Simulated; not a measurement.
The gradient vanishes at this geometry of BH5Si2.

```xyz
8

Si     0.7494     0.3428    -1.7191
B      1.2395     0.0460     0.0161
Si    -0.8993    -0.2408     0.1457
H      1.7280    -0.1490     1.0803
H      1.3147     1.2805    -0.4024
H     -0.7712    -1.2994     1.1825
H     -1.7116     0.8803     0.6828
H     -1.6494    -0.8604    -0.9859
```
Charge 0, spin multiplicity 1.

Problem. Minimum or saddle, according to PBE0/def2-TZVP, restricted as run?

Solution. Minimum. Harmonic wavenumbers (cm⁻¹): 57, 261, 360, 479, 516, 652, 706, 756, 866, 914, 928, 943 (the lowest ones). Another start of this set ends 0.30 kcal/mol lower at this level before zero-point energy (bonds 3 B–H, two of these hydrogens also bridging to Si, 2 B–Si, 2 terminal H–Si, 1 Si–Si; C1).
